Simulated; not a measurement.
Results of a calculation; reference values are marked as such.
Species: Es LXXIV. Configuration: [Ar] 3d8 (the NIST ground configuration).

Level of theory: Dirac Kohn-Sham, BLYP, spin-unpolarised, spherical densities, finite nucleus; open shells fill j = l - 1/2 first; Fermi nuclear charge, rms radius 5.85 fm (estimated from 0.836 A^(1/3) + 0.57 fm) (a radial shooting solver on a logarithmic mesh with Libxc functionals).

Energy parts (hartree):
total: -28473.8791
kinetic: 37586.8257
electron-nucleus: -69373.3742
Hartree: 3655.4790
exchange-correlation: -342.8096

Orbitals (lengths in bohr, moments of r in powers of bohr; <r^-3> diverges for s and p1/2; r(90%) holds 90 % of the orbital's charge):
\begin{tabular}{lrrrr}
orbital & occ. & eigenvalue (hartree) & r(90%) & <r^-3> \\ \hline
1s1/2 & 2 & -5293.350 & 0.0228 & - \\
2s1/2 & 2 & -1173.704 & 0.0798 & - \\
2p1/2 & 2 & -1144.025 & 0.0686 & - \\
2p3/2 & 4 & -938.4543 & 0.0833 & 46740 \\
3s1/2 & 2 & -433.5993 & 0.189 & - \\
3p1/2 & 2 & -420.6590 & 0.181 & - \\
3p3/2 & 4 & -369.1263 & 0.205 & 12940 \\
3d3/2 & 4 & -350.0986 & 0.181 & 2337 \\
3d5/2 & 4 & -339.7980 & 0.187 & 1721 \\
\end{tabular}

The highest occupied level is 3d5/2 at -9246.4 eV. The electron density at the nucleus is 1.108e+07 e/bohr^3. For comparison, the ionisation energy in NIST's Atomic Spectra Database is 9330 eV (theoretical). In exact Kohn-Sham theory the highest level is minus the ionisation energy, but local and semilocal functionals leave it too shallow, through self-interaction and a potential that decays too fast; potentials with the right tail come closer. The density falls to 0.001 e/bohr^3 at r = 0.46 bohr. Summed over all electrons, <r^2> = 0.3159 bohr^2, which gives a Langevin (diamagnetic) susceptibility term of -0.25 x 10^-6 cm^3/mol.

Beside tabulated values, note that spin-unpolarised runs miss the spin-polarisation part of the exchange energy of open shells.

Time and hardware: the calculation behind this took 0.06 s of wall time on one thread (processor not recorded).
